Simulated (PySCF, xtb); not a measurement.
Al(H)2(Cl)(NH3) (AlClH5N), SMILES N.[Cl][AlH2] (of its parts, which are bonded in the computed structure), neutral, multiplicity 1.

Harmonic wavenumbers (cm⁻¹) from GFN2-xTB (xtb) at its own minimum, in rising order: 110, 111, 241, 342, 372, 435, 498, 529, 649, 799, 1219, 1484, 1485, 1745, 1759, 3361, 3364, 3399.

Question: What does ωB97X-D3(BJ)/def2-TZVP (PySCF 2.14.0) give at its own minimum? (Estimate from the structure and the level; the computed values follow.)

Answer: 94, 151, 386, 443, 474, 517, 609, 734, 748, 795, 1270, 1651, 1659, 1916, 1925, 3490, 3599, 3605. Paired by order, the mean absolute difference is 122 cm⁻¹ and the zero-point energies are 31.3 and 34.4 kcal/mol.
